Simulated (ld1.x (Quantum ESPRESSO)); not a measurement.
## Building the PAW potential for Md (Z = 101) (PBE, fully relativistic).

The input file (ld1.x (Quantum ESPRESSO) 7.5):

```
&input
   title='Md', zed=101., rel=2, dft='PBE', iswitch=3,
   config='[Rn] 5f13 6d0 7s1 7p1', rel_dist='average',
   nld=7, rlderiv=4.90, eminld=-7.0, emaxld=5.0, deld=0.02
 /
 &inputp
   pseudotype=3, lpaw=.true., tm=.true., lloc=-1, rcloc=1.15,
   nlcc=.false.,
   which_augfun='BG', rmatch_augfun=0.80,
   file_pseudopw='Md.UPF', file_wfcaegen='ae.wfc', file_wfcncgen='nc.wfc', file_beta='beta', file_chi='chi', file_wfcusgen='us.wfc'
 /
8
6S  1  0   2.00   0.00  1.85  2.50  0.0
7S  2  0   1.00   0.00  1.85  2.50  0.0
6P  2  1   6.00   0.00  2.60  2.80  0.0
7P  3  1   1.00   0.00  2.60  2.80  0.0
6D  3  2   0.00   0.00  3.70  4.50  0.0
6D  3  2   0.00   1.60  3.70  4.50  0.0
5F  4  3  13.00   0.00  0.90  1.20  0.0
5F  4  3   0.00  -0.20  0.90  1.20  0.0
 &test
   configts(1)='5f13 6s2 6p6 6d0 7s1 7p1'
 /
```

Command:

```bash
ld1.x < Md.in > Md.out
```

The program printed (shortened: banner, matrices, multipoles, cross overlaps and the repeated all-electron block are left out):

```
Program LD1 v.7.5
 classical turning point too close to mesh           7           1           1
 classical turning point too close to mesh           7           1          -2
     --------------------------- All-electron run ----------------------------

     Md
     dirac relativistic calculation

     atomic number is101.00
     dft =PBE   lsd =0 sic =0 latt =0  beta=0.20 tr2=1.0E-14
     Exchange-correlation= PBE
                           (   1   4   3   4   0   0   0)
     mesh =1299 r(mesh) = 100.47204 a.u. xmin = -7.00 dx = 0.01250
     1 Ry =  13.60569312 eV, c = 137.03599908

     n l j   nl                  e(Ry)          e(Ha)          e(eV)
     Spin orbit split results
     1 0 0.5 1S 1( 2.00)    -10748.7325     -5374.3662   -146243.9552
     2 0 0.5 2S 1( 2.00)     -2082.3074     -1041.1537    -28331.2349
     2 1 0.5 2P 1( 2.00)     -2012.2126     -1006.1063    -27377.5465
     2 1 1.5 2P 1( 4.00)     -1558.7125      -779.3562    -21207.3633
     3 0 0.5 3S 1( 2.00)      -540.5718      -270.2859     -7354.8541
     3 1 0.5 3P 1( 2.00)      -509.0119      -254.5059     -6925.4597
     3 1 1.5 3P 1( 4.00)      -401.9598      -200.9799     -5468.9412
     4 0 0.5 4S 1( 2.00)      -144.8274       -72.4137     -1970.4774
     4 1 0.5 4P 1( 2.00)      -130.2859       -65.1429     -1772.6297
     4 1 1.5 4P 1( 4.00)      -101.0939       -50.5470     -1375.4532
     3 2 1.5 3D 1( 4.00)      -354.5038      -177.2519     -4823.2700
     3 2 2.5 3D 1( 6.00)      -334.1489      -167.0745     -4546.3274
     5 0 0.5 5S 1( 2.00)       -33.4095       -16.7048      -454.5596
     5 1 0.5 5P 1( 2.00)       -27.4030       -13.7015      -372.8365
     5 1 1.5 5P 1( 4.00)       -19.7827        -9.8914      -269.1577
     4 2 1.5 4D 1( 4.00)       -78.7806       -39.3903     -1071.8651
     4 2 2.5 4D 1( 6.00)       -73.6417       -36.8208     -1001.9457
     6 0 0.5 6S 1( 2.00)        -4.6718        -2.3359       -63.5631
     5 2 1.5 5D 1( 4.00)       -11.1568        -5.5784      -151.7957
     5 2 2.5 5D 1( 6.00)       -10.0373        -5.0187      -136.5650
     4 3 2.5 4F 1( 6.00)       -44.2375       -22.1188      -601.8821
     4 3 3.5 4F 1( 8.00)       -42.8015       -21.4008      -582.3442
     6 1 0.5 6P 1( 2.00)        -2.8953        -1.4476       -39.3922
     6 1 1.5 6P 1( 4.00)        -1.7508        -0.8754       -23.8211
     5 3 2.5 5F 1( 5.57)        -0.6128        -0.3064        -8.3374
     5 3 3.5 5F 1( 7.43)        -0.4554        -0.2277        -6.1967
     6 2 1.5 6D 1( 0.00)        -0.1422        -0.0711        -1.9349
     6 2 2.5 6D 1( 0.00)        -0.1071        -0.0536        -1.4574
     7 0 0.5 7S 1( 1.00)        -0.3873        -0.1936        -5.2690
     7 1 0.5 7P 1( 0.33)        -0.1608        -0.0804        -2.1884
     7 1 1.5 7P 1( 0.67)        -0.1076        -0.0538        -1.4643
     Averaged results
     1 0     1S 1( 2.00)    -10748.7325     -5374.3662   -146243.9552
     2 0     2S 1( 2.00)     -2082.3074     -1041.1537    -28331.2349
     2 1     2P 1( 6.00)     -1709.8792      -854.9396    -23264.0910
     3 0     3S 1( 2.00)      -540.5718      -270.2859     -7354.8541
     3 1     3P 1( 6.00)      -437.6438      -218.8219     -5954.4474
     4 0     4S 1( 2.00)      -144.8274       -72.4137     -1970.4774
     4 1     4P 1( 6.00)      -110.8246       -55.4123     -1507.8454
     3 2     3D 1(10.00)      -342.2909      -171.1454     -4657.1044
     5 0     5S 1( 2.00)       -33.4095       -16.7048      -454.5596
     5 1     5P 1( 6.00)       -22.3228       -11.1614      -303.7173
     4 2     4D 1(10.00)       -75.6972       -37.8486     -1029.9135
     6 0     6S 1( 2.00)        -4.6718        -2.3359       -63.5631
     5 2     5D 1(10.00)       -10.4851        -5.2426      -142.6573
     4 3     4F 1(14.00)       -43.4169       -21.7085      -590.7176
     6 1     6P 1( 6.00)        -2.1323        -1.0662       -29.0114
     5 3     5F 1(13.00)        -0.5229        -0.2614        -7.1141
     6 2     6D 1( 0.00)        -0.1212        -0.0606        -1.6484
     7 0     7S 1( 1.00)        -0.3873        -0.1936        -5.2690
     7 1     7P 1( 1.00)        -0.1254        -0.0627        -1.7056

     final scf error:  8.8E-15 reached in  31 iterations

     Etot =  -71715.854147 Ry,  -35857.927073 Ha, -975743.903576 eV

     Ekin =   93772.760357 Ry,   46886.380178 Ha, 1275843.400708 eV
     Encl = -190707.058084 Ry,  -95353.529042 Ha,-2594701.708686 eV
     Eh   =   26363.987875 Ry,   13181.993938 Ha,  358700.328531 eV
     Exc  =   -1145.544294 Ry,    -572.772147 Ha,  -15585.924128 eV

     normalization and overlap integrals

     s(1S/1S) =  1.000000  <r> =   0.0118  <r2> =    0.0002  r(max) =   0.0067
     s(2S/2S) =  1.000000  <r> =   0.0485  <r2> =    0.0029  r(max) =   0.0417
     s(2P/2P) =  1.000000  <r> =   0.0387  <r2> =    0.0019  r(max) =   0.0297
     s(2P/2P) =  1.000000  <r> =   0.0503  <r2> =    0.0031  r(max) =   0.0392
     s(3S/3S) =  1.000000  <r> =   0.1271  <r2> =    0.0187  r(max) =   0.1191
     s(3P/3P) =  1.000000  <r> =   0.1188  <r2> =    0.0166  r(max) =   0.1091
     s(3P/3P) =  1.000000  <r> =   0.1395  <r2> =    0.0226  r(max) =   0.1284
     s(4S/4S) =  1.000000  <r> =   0.2741  <r2> =    0.0850  r(max) =   0.2618
     s(4P/4P) =  1.000000  <r> =   0.2712  <r2> =    0.0839  r(max) =   0.2586
     s(4P/4P) =  1.000000  <r> =   0.3103  <r2> =    0.1094  r(max) =   0.2967
     s(3D/3D) =  1.000000  <r> =   0.1196  <r2> =    0.0168  r(max) =   0.0988
     s(3D/3D) =  1.000000  <r> =   0.1255  <r2> =    0.0184  r(max) =   0.1038
     s(5S/5S) =  1.000000  <r> =   0.5559  <r2> =    0.3458  r(max) =   0.5339
     s(5P/5P) =  1.000000  <r> =   0.5725  <r2> =    0.3684  r(max) =   0.5474
     s(5P/5P) =  1.000000  <r> =   0.6547  <r2> =    0.4814  r(max) =   0.6203
     s(4D/4D) =  1.000000  <r> =   0.3037  <r2> =    0.1062  r(max) =   0.2822
     s(4D/4D) =  1.000000  <r> =   0.3148  <r2> =    0.1139  r(max) =   0.2930
     s(6S/6S) =  1.000000  <r> =   1.2301  <r2> =    1.6939  r(max) =   1.1161
     s(5D/5D) =  1.000000  <r> =   0.7142  <r2> =    0.5797  r(max) =   0.6521
     s(5D/5D) =  1.000000  <r> =   0.7423  <r2> =    0.6261  r(max) =   0.6770
     s(4F/4F) =  1.000000  <r> =   0.2971  <r2> =    0.1025  r(max) =   0.2429
     s(4F/4F) =  1.000000  <r> =   0.3024  <r2> =    0.1060  r(max) =   0.2490
     s(6P/6P) =  1.000000  <r> =   1.3742  <r2> =    2.1311  r(max) =   1.2182
     s(6P/6P) =  1.000000  <r> =   1.6693  <r2> =    3.1589  r(max) =   1.4332
     s(5F/5F) =  1.000000  <r> =   1.0669  <r2> =    1.4170  r(max) =   0.7964
     s(5F/5F) =  1.000000  <r> =   1.1140  <r2> =    1.5666  r(max) =   0.8166
     s(6D/6D) =  1.000000  <r> =   3.3660  <r2> =   14.3271  r(max) =   2.1649
     s(6D/6D) =  1.000000  <r> =   3.8319  <r2> =   18.6988  r(max) =   2.3926
     s(7S/7S) =  1.000000  <r> =   3.6787  <r2> =   15.4153  r(max) =   3.0722
     s(7P/7P) =  1.000000  <r> =   5.0364  <r2> =   29.2714  r(max) =   4.0955
     s(7P/7P) =  1.000000  <r> =   6.1621  <r2> =   43.6441  r(max) =   5.0651

     ------------------------ End of All-electron run ------------------------

     --------------------- Generating PAW atomic setup --------------------

      Generating local potential from pseudized AE potential:
      Matching radius rcloc =   1.1500

      Local pseudo, rcloc= 1.144 Estimated cut-off energy=    19.29 Ry

      Computing core charge for PAW:

       r > 0.76 : true rho core
       r < 0.76 : rho core = a sin(br)/r    a=  65.85  b=   3.33

      Integrated core pseudo-charge :  21.74

     Fully relativistic calculation: |psi|^2

     Wfc 6S LC norm =  0.99957919 SC norm =  0.00042081 missing  0.00000000
     Speed at rcutus      0.296 a.u.,  v/c =  0.002160,  (v/c)^2 = -0.00000467

     Wfc 7S LC norm =  0.99995881 SC norm =  0.00004075 missing  0.00000044
     Speed at rcutus      0.524 a.u.,  v/c =  0.003821,  (v/c)^2 =  0.00001460

     Wfc 6P LC norm =  0.99966658 SC norm =  0.00033342 missing  0.00000000
     Speed at rcutus      0.225 a.u.,  v/c =  0.001643,  (v/c)^2 = -0.00000270

     Wfc 6P LC norm =  0.99977806 SC norm =  0.00022193 missing  0.00000000
     Speed at rcutus      0.271 a.u.,  v/c =  0.001979,  (v/c)^2 = -0.00000392

     Wfc 7P LC norm =  0.99998026 SC norm =  0.00001966 missing  0.00000008
     Speed at rcutus      0.348 a.u.,  v/c =  0.002537,  (v/c)^2 =  0.00000644

     Wfc 7P LC norm =  0.99998694 SC norm =  0.00001166 missing  0.00000140
     Speed at rcutus      0.200 a.u.,  v/c =  0.001459,  (v/c)^2 =  0.00000213

     Wfc 6D LC norm =  0.99994409 SC norm =  0.00005590 missing  0.00000001
     Speed at rcutus      0.180 a.u.,  v/c =  0.001313,  (v/c)^2 =  0.00000172

     Wfc 6D LC norm =  0.99995735 SC norm =  0.00004161 missing  0.00000104
     Speed at rcutus      0.207 a.u.,  v/c =  0.001510,  (v/c)^2 =  0.00000228

     Wfc 5F LC norm =  0.99944846 SC norm =  0.00055154 missing  0.00000000
     Speed at rcutus      2.299 a.u.,  v/c =  0.016777,  (v/c)^2 =  0.00028145

     Wfc 5F LC norm =  0.99948202 SC norm =  0.00051797 missing  0.00000000
     Speed at rcutus      2.344 a.u.,  v/c =  0.017107,  (v/c)^2 =  0.00029265
      Wfc-us  6S rcutus= 2.484  Estimated cut-off energy=     9.54 Ry
      Wfc-us  7S rcutus= 2.484  Estimated cut-off energy=    19.32 Ry
      Wfc-us  6P rcutus= 2.815  Estimated cut-off energy=    11.36 Ry
      Wfc-us  6P rcutus= 2.815  Estimated cut-off energy=    10.91 Ry
      Wfc-us  7P rcutus= 2.815  Estimated cut-off energy=     8.66 Ry
      Wfc-us  7P rcutus= 2.815  Estimated cut-off energy=    20.31 Ry
      Wfc-us  6D rcutus= 4.526  Estimated cut-off energy=     5.67 Ry
      Wfc-us  6D rcutus= 4.526  Estimated cut-off energy=     5.61 Ry
      Wfc-us  6D rcutus= 4.526  Estimated cut-off energy=     7.08 Ry
      Wfc-us  6D rcutus= 4.526  Estimated cut-off energy=     6.84 Ry
      Wfc-us  5F rcutus= 1.203  Estimated cut-off energy=   108.92 Ry
      Wfc-us  5F rcutus= 1.203  Estimated cut-off energy=   108.64 Ry
      Wfc-us  5F rcutus= 1.203  Estimated cut-off energy=   110.72 Ry
      Wfc-us  5F rcutus= 1.203  Estimated cut-off energy=   109.65 Ry

     Required augmentation: BG   radius:    0.800000
     Message from routine us2paw:
     WARNING: using Bloechl style augmentation functions is not a good idea, as analytical overlap are not implemented in pwscf: use BESSEL or GAUSS instead.
     Message from routine us2paw:
     WARNING: using Bloechl style augmentation functions is not a good idea, as analytical overlap are not implemented in pwscf: use BESSEL or GAUSS instead.
     Message from routine us2paw:
     WARNING: using Bloechl style augmentation functions is not a good idea, as analytical overlap are not implemented in pwscf: use BESSEL or GAUSS instead.
     Message from routine us2paw:
     WARNING: using Bloechl style augmentation functions is not a good idea, as analytical overlap are not implemented in pwscf: use BESSEL or GAUSS instead.
     [... 1 repeated lines left out ...]
     WARNING: using Bloechl style augmentation functions is not a good idea, as analytical overlap are not implemented in pwscf: use BESSEL or GAUSS instead.
     [... 1 repeated lines left out ...]
     WARNING: using Bloechl style augmentation functions is not a good idea, as analytical overlap are not implemented in pwscf: use BESSEL or GAUSS instead.
     [... 1 repeated lines left out ...]
     WARNING: using Bloechl style augmentation functions is not a good idea, as analytical overlap are not implemented in pwscf: use BESSEL or GAUSS instead.
     [... 1 repeated lines left out ...]
     WARNING: using Bloechl style augmentation functions is not a good idea, as analytical overlap are not implemented in pwscf: use BESSEL or GAUSS instead.
     [... 1 repeated lines left out ...]
     WARNING: using Bloechl style augmentation functions is not a good idea, as analytical overlap are not implemented in pwscf: use BESSEL or GAUSS instead.
     [... 1 repeated lines left out ...]
     WARNING: using Bloechl style augmentation functions is not a good idea, as analytical overlap are not implemented in pwscf: use BESSEL or GAUSS instead.
     [... 1 repeated lines left out ...]
     WARNING: using Bloechl style augmentation functions is not a good idea, as analytical overlap are not implemented in pwscf: use BESSEL or GAUSS instead.
     [... 1 repeated lines left out ...]
     WARNING: using Bloechl style augmentation functions is not a good idea, as analytical overlap are not implemented in pwscf: use BESSEL or GAUSS instead.
     [... 1 repeated lines left out ...]
     WARNING: using Bloechl style augmentation functions is not a good idea, as analytical overlap are not implemented in pwscf: use BESSEL or GAUSS instead.
     [... 1 repeated lines left out ...]
     WARNING: using Bloechl style augmentation functions is not a good idea, as analytical overlap are not implemented in pwscf: use BESSEL or GAUSS instead.
     [... 1 repeated lines left out ...]
     WARNING: using Bloechl style augmentation functions is not a good idea, as analytical overlap are not implemented in pwscf: use BESSEL or GAUSS instead.
     [... 1 repeated lines left out ...]
     WARNING: using Bloechl style augmentation functions is not a good idea, as analytical overlap are not implemented in pwscf: use BESSEL or GAUSS instead.
     [... 1 repeated lines left out ...]
     WARNING: using Bloechl style augmentation functions is not a good idea, as analytical overlap are not implemented in pwscf: use BESSEL or GAUSS instead.
     [... 1 repeated lines left out ...]
     WARNING: using Bloechl style augmentation functions is not a good idea, as analytical overlap are not implemented in pwscf: use BESSEL or GAUSS instead.
     [... 1 repeated lines left out ...]
     WARNING: using Bloechl style augmentation functions is not a good idea, as analytical overlap are not implemented in pwscf: use BESSEL or GAUSS instead.
     [... 1 repeated lines left out ...]
     WARNING: using Bloechl style augmentation functions is not a good idea, as analytical overlap are not implemented in pwscf: use BESSEL or GAUSS instead.
     [... 1 repeated lines left out ...]
     WARNING: using Bloechl style augmentation functions is not a good idea, as analytical overlap are not implemented in pwscf: use BESSEL or GAUSS instead.
     [... 1 repeated lines left out ...]
     WARNING: using Bloechl style augmentation functions is not a good idea, as analytical overlap are not implemented in pwscf: use BESSEL or GAUSS instead.
     [... 1 repeated lines left out ...]
     WARNING: using Bloechl style augmentation functions is not a good idea, as analytical overlap are not implemented in pwscf: use BESSEL or GAUSS instead.
     [... 1 repeated lines left out ...]
     WARNING: using Bloechl style augmentation functions is not a good idea, as analytical overlap are not implemented in pwscf: use BESSEL or GAUSS instead.
     [... 1 repeated lines left out ...]
     WARNING: using Bloechl style augmentation functions is not a good idea, as analytical overlap are not implemented in pwscf: use BESSEL or GAUSS instead.
     [... 1 repeated lines left out ...]
     WARNING: using Bloechl style augmentation functions is not a good idea, as analytical overlap are not implemented in pwscf: use BESSEL or GAUSS instead.
     [... 1 repeated lines left out ...]
     WARNING: using Bloechl style augmentation functions is not a good idea, as analytical overlap are not implemented in pwscf: use BESSEL or GAUSS instead.
     [... 1 repeated lines left out ...]
     WARNING: using Bloechl style augmentation functions is not a good idea, as analytical overlap are not implemented in pwscf: use BESSEL or GAUSS instead.
     [... 1 repeated lines left out ...]
     WARNING: using Bloechl style augmentation functions is not a good idea, as analytical overlap are not implemented in pwscf: use BESSEL or GAUSS instead.
     Gaussians generated with zeta:    51.660156

     Estimated PAW energy =-1460.298453 Ryd

     ------------------- End of pseudopotential generation -------------------

 classical turning point too close to mesh           7           1           1
 classical turning point too close to mesh           7           1          -2
     Computing logarithmic derivative in   4.90939
     Computing logarithmic derivative in   4.90939
     Computing the partial wave expansion
     R is outside the sphere for l=    0 j= 0.50
     R is outside the sphere for l=    0 j= 0.50
     R is outside the sphere for l=    1 j= 0.50
     R is outside the sphere for l=    1 j= 0.50
     R is outside the sphere for l=    1 j= 1.50
     R is outside the sphere for l=    1 j= 1.50
     R is outside the sphere for l=    2 j= 1.50
     R is outside the sphere for l=    2 j= 1.50
     R is outside the sphere for l=    2 j= 2.50
     R is outside the sphere for l=    2 j= 2.50
     R is outside the sphere for l=    3 j= 2.50
     R is outside the sphere for l=    3 j= 2.50
     R is outside the sphere for l=    3 j= 3.50
     R is outside the sphere for l=    3 j= 3.50

     ---------------------- Testing the pseudopotential ----------------------

     Md
     dirac relativistic calculation

     atomic number is101.00   valence charge is 23.00
     dft = SLA  PW   PBX  PBC   lsd =0 sic =0 latt =0  beta=0.20 tr2=1.0E-14
     mesh =1299 r(mesh) = 100.47204 xmin = -7.00 dx = 0.01250

     n l  j  nl             e AE (Ry)       e PS (Ry)    De AE-PS (Ry)
     4 3 2.5 5F   1( 5.57)       -0.61279       -0.61275       -0.00003
     4 3 3.5 5F   1( 7.43)       -0.45545       -0.45548        0.00003
     1 0 0.5 6S   1( 2.00)       -4.67180       -4.67180       -0.00000
     2 1 0.5 6P   1( 2.00)       -2.89527       -2.89526       -0.00001
     2 1 1.5 6P   1( 4.00)       -1.75082       -1.75082        0.00000
     3 2 1.5 6D   1( 0.00)       -0.14221       -0.14236        0.00015
     3 2 2.5 6D   1( 0.00)       -0.10712       -0.10723        0.00012
     2 0 0.5 7S   1( 1.00)       -0.38726       -0.38728        0.00002
     3 1 0.5 7P   1( 0.33)       -0.16084       -0.16084       -0.00001
     3 1 1.5 7P   1( 0.67)       -0.10762       -0.10762        0.00000

     eps = 6.1E-15  iter = 19

     Etot =  -71715.854147 Ry,  -35857.927073 Ha, -975743.903576 eV
     Etotps = -1460.298557 Ry,    -730.149279 Ha,  -19868.374038 eV

     Ekin =     738.458409 Ry,     369.229205 Ha,   10047.238502 eV
     Encl =   -1399.079550 Ry,    -699.539775 Ha,  -19035.447009 eV
     Ehrt =     345.866604 Ry,     172.933302 Ha,    4705.754871 eV
     Ecxc =   -1145.544020 Ry,    -572.772010 Ha,  -15585.920402 eV

     ---------------------- End of pseudopotential test ----------------------
```

Generation and configuration tests took about 20 s on one core of a shared server CPU.
